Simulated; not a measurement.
Input (RPA@PBE/cc-pV(T+d)Z):
A basis named .json is the Basis Set Exchange file of that set.

Input:
```yaml
crystal:
  periodic: [false, false, false]
  atoms:
    - {symbol: C, position_ang: [-2.37177153, 0.70374997, 0.37420697]}
    - {symbol: C, position_ang: [-1.05047023, 0.23159266, -0.18144210]}
    - {symbol: C, position_ang: [0.00601255, 0.36556826, 0.87957626]}
    - {symbol: C, position_ang: [1.39775716, -0.08708499, 0.47801146]}
    - {symbol: Cl, position_ang: [2.29475060, 1.13253538, -0.55757043]}
    - {symbol: Cl, position_ang: [-1.29136492, -1.71191428, -0.32845103]}
    - {symbol: H, position_ang: [-2.31384549, 1.79385270, 0.49925457]}
    - {symbol: H, position_ang: [-3.19842696, 0.49933931, -0.31058337]}
    - {symbol: H, position_ang: [-2.65304628, 0.27639594, 1.36604441]}
    - {symbol: H, position_ang: [-0.22651608, -0.19649516, 1.81854892]}
    - {symbol: H, position_ang: [0.04915591, 1.42332610, 1.16860983]}
    - {symbol: H, position_ang: [1.34656324, -0.99258803, -0.11946158]}
    - {symbol: H, position_ang: [2.04939141, -0.23734527, 1.33783667]}
basis:
  gaussian:
    orbitals: cc-pV_T+d_Z.json
hamiltonian:
  xc: pbe
total_charge: -1
magnetization: {spin_polarized: false}
correlation: {method: rpa, electrons: outside_noble_gas}
```

End of the output:

```
integrals: 0.85 GiB planned
1706 factors; integrals over basis functions are off by at most 1.0e-3 eV
0.40 GiB of the device are held for the grids
1.67 GiB of device memory are held for the factors and their scratch space
mean field: 2.53 GiB planned
mean field evaluation 1: about -29282.1804 eV, gradient 6.7e1 eV
mean field evaluation 2: about -29282.1735 eV, gradient 6.7e1 eV
mean field evaluation 4: about -29288.5952 eV, gradient 4.5e1 eV
mean field evaluation 8: about -29293.5430 eV, gradient 6.8e-1 eV
mean field evaluation 16: about -29293.5438 eV, gradient 1.1e-3 eV
mean field -29293.54375446 eV, -1076.5178770994 hartree, gradient 3.7e-6 eV, S^2 0.000000; 1 other end points of the search recorded, 0 dependent functions left out
14 core orbitals not correlated
reference -29239.18859552 eV, -1074.5203618514 hartree; 19, 19 occupied and 263, 263 virtual orbitals, 1706 factors
Total energy: -29288.11150339 eV, -1076.3182455544 hartree
```

It need not be the lowest isomer of its formula. Whether it binds its extra electron was not tested at this geometry.
